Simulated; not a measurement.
The numbers below are computed, except where a source is named.
Task: Coherent X-ray form factor from a spherical all-electron density. Level of theory: Dirac Kohn-Sham, B86b exchange with PBE correlation, spin-unpolarised, spherical densities, finite nucleus; Fermi nuclear charge, rms radius of each element as measured or else 0.836 A^(1/3) + 0.57 fm (a radial shooting solver on a logarithmic mesh with Libxc functionals).

| sin(theta)/lambda (1/angstrom) | f0 (electrons) |
|---|---|
| 0.05 | 91.502 |
| 0.1 | 90.047 |
| 0.15 | 87.750 |
| 0.2 | 84.781 |
| 0.25 | 81.342 |
| 0.3 | 77.633 |
| 0.4 | 70.105 |
| 0.5 | 63.192 |
| 0.6 | 57.267 |
| 0.8 | 48.072 |
| 1 | 41.222 |
| 1.25 | 34.664 |
| 1.5 | 29.557 |
| 2 | 21.887 |

The species is in the configuration that NIST lists as its ground one. Which atom or ion scatters so?

Result: The rutherfordium ion Rf12+, [Rn] 5f6. Extrapolating in s^2 from the first two rows gives f0(0) = 92.0, near the electron count 92; among species with that count, the fall with angle is slower the higher Z, and the table is that of Z = 104; from so few rows the species is fixed only to a neighbour or two.

Time and hardware: the calculation behind this took 0.17 s of wall time on one thread (processor not recorded).
